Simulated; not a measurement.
input.yaml

```yaml
crystal:
  periodic: [false, false, false]
  atoms:
    - { symbol: Al, position_ang: [-0.616, -0.7899, -0.3815] }
    - { symbol: H, position_ang: [-0.4331, 1.1869, -0.6305] }
    - { symbol: O, position_ang: [-0.0771, -1.4799, -1.7592] }
    - { symbol: O, position_ang: [-1.9286, -0.9631, 0.5729] }
    - { symbol: H, position_ang: [1.1504, 0.5071, 1.1046] }
    - { symbol: F, position_ang: [1.0304, -0.6783, 0.9353] }
    - { symbol: H, position_ang: [0.2112, 1.5457, 0.0217] }
    - { symbol: O, position_ang: [1.0943, 1.7637, 0.9212] }
    - { symbol: H, position_ang: [0.2378, -1.9732, -2.4985] }
    - { symbol: H, position_ang: [-2.5791, -1.1229, 1.2362] }
    - { symbol: H, position_ang: [1.9101, 2.0039, 0.4778] }
basis:
  gaussian: { orbitals: "6-31G*" }
hamiltonian:
  xc: r2scan
  dispersion: d4
relax:
  f_tol: 0.15
  max_steps: 25
  restrain:
    - { distance: [0, 5], at: 3.08, k: 30.0 }
    - { distance: [4, 7], at: 2.27, k: 30.0 }
    - { distance: [6, 1], at: 1.92, k: 30.0 }
    - { distance: [0, 1], at: 1.52, k: 30.0 }
    - { distance: [4, 5], at: 0.88, k: 30.0 }
    - { distance: [6, 7], at: 0.97, k: 30.0 }
```

Launched with:

```bash
$ dft run input.yaml --threads 2 --pin off --max-ram 3072MiB --backend cpu --events-out ev --progress --plain --runs-dir out
```

Hardware: 2 threads of Arm Neoverse V2 (shared host).

Roughly how long does this run take, and how much memory?

34 s, with a peak of 0.15 GiB, for 12 ionic steps.
